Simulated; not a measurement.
Geometry optimisation, RHF/def2-SVP.

Input file:

```yaml
crystal:
  periodic: [false, false, false]
  atoms:
    - { symbol: Ta, position_ang: [0.0, 0.0, 0.0] }
    - { symbol: F, position_ang: [2.28, 0.0, 0.0] }
    - { symbol: O, position_ang: [0.0, 0.0, 2.02] }
    - { symbol: H, position_ang: [-0.2547, -0.9174, 2.3571] }
    - { symbol: O, position_ang: [0.0, 0.0, -2.02] }
    - { symbol: H, position_ang: [-0.6343, -0.71, -2.3571] }
    - { symbol: Cl, position_ang: [-1.235, 2.139, 0.0] }
    - { symbol: O, position_ang: [-1.01, -1.7493, 0.0] }
    - { symbol: H, position_ang: [-1.6563, -1.7655, 0.776] }
    - { symbol: Br, position_ang: [0.9302, 2.4915, -1.2766] }
    - { symbol: H, position_ang: [2.1654, 1.1307, -0.5793] }
basis:
  gaussian: { orbitals: def2-SVP }
hamiltonian:
  xc: hf
relax:
  f_tol: 0.15
  max_steps: 25
  restrain:
    - { distance: [0, 9], at: 3.85, k: 30.0 }
    - { distance: [10, 1], at: 2.12, k: 30.0 }
    - { distance: [0, 1], at: 1.93, k: 30.0 }
    - { distance: [10, 9], at: 1.55, k: 30.0 }
output:
  orbitals: {}
```

Command:

```bash
$ dft run input.yaml --threads 4 --pin off --max-ram 5120MiB --backend cpu --events-out ev --progress --plain --runs-dir out
```

Task: Where does it end, and by what steps?

Result: The run ended unconverged. The restraints hold the end off the free minimum; the threshold counts their pulls, which the force column leaves out. Restrained pairs: Ta1–Br10 (2.95 → 3.85 Å), F2–H11 (1.28 → 2.12 Å), Ta1–F2 (2.28 → 1.92 Å), Br10–H11 (1.97 → 1.49 Å). After 24 steps the energy has fallen by 6.760 eV (the restraints' own energy left out); H4 moved furthest, 1.96 Å.

| step | energy less start (eV) | largest force component (eV/Å) | accepted |
| --- | --- | --- | --- |
| 0 | 0.0000 | 6.449 | yes |
| 1 | -1.4994 | 5.055 | yes |
| 2 | -2.9910 | 4.902 | yes |
| 3 | -4.4195 | 5.033 | yes |
| 4 | -5.4641 | 2.470 | yes |
| 5 | -6.0625 | 1.773 | yes |
| 6 | -6.3152 | 1.629 | yes |
| 7 | -6.4401 | 1.568 | yes |
| 8 | -6.4674 | 1.588 | yes |
| 9 | -6.5344 | 1.613 | yes |
| 10 | -6.5810 | 1.687 | yes |
| 11 | -6.6138 | 1.721 | yes |
| 12 | -6.6332 | 1.715 | yes |
| 13 | -6.6335 | 1.735 | yes |
| 14 | -6.6683 | 1.744 | yes |
| 15 | -6.7100 | 1.756 | yes |
| 16 | -6.7249 | 1.723 | yes |
| 17 | -6.7300 | 1.730 | yes |
| 18 | -6.7238 | 1.773 | no |
| 19 | -6.7382 | 1.749 | yes |
| 20 | -6.7423 | 1.761 | yes |
| 21 | -6.7483 | 1.744 | yes |
| 22 | -6.7564 | 1.749 | yes |
| 23 | -6.7597 | 1.813 | yes |
| 24 | -6.7534 | 1.869 | no |

```xyz
11
Properties=species:S:1:pos:R:3
Ta -0.321 -0.368 -0.059
F 1.549 -0.737 -0.309
O 0.137 0.298 1.643
H 0.074 1.009 2.269
O -0.437 -0.015 -1.902
H -0.677 0.581 -2.599
Cl -2.261 1.058 0.182
O -0.998 -2.073 0.184
H -1.261 -2.706 0.838
Br 2.173 2.500 -0.697
H 2.609 1.074 -0.631
```

Run time: 57 s on 4 threads of Arm Neoverse V2, on a shared host, peak memory 0.53 GiB.
